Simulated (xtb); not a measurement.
Someone meant to run GFN2-xTB in xtb on O2 (SMILES O=O), triplet, geometry from GFN2-xTB.

Input for xtb:
```
$ xtb mol.xyz --gfn 2 --chrg 0 --uhf 2 --json

# file mol.xyz
2

O    -0.00000000   -0.00000000   -0.60491107
0     0.00000000    0.00000000    0.60491107
```

The log (banner, timings and long lists left out):

```
########################################################################
[ERROR] Program stopped due to fatal error
-2- reading geometry input 'mol.xyz' failed
-1- Error: Cannot map symbol to atomic number
 --> mol.xyz:4:1
  |
4 | 0     0.00000000    0.00000000    0.60491107
  | ^ unknown element
  |
########################################################################
```

Q: Why isn't this the intended calculation, and what should change?

A: The element symbol of atom 2 was typed as 0. The program stops before any SCF cycle: `-1- Error: Cannot map symbol to atomic number`. Mend: type O.
```diff
-0     0.00000000    0.00000000    0.60491107
+O      0.00000000     0.00000000     0.60491107
```
The mended run converges to -7.90412 Eh.
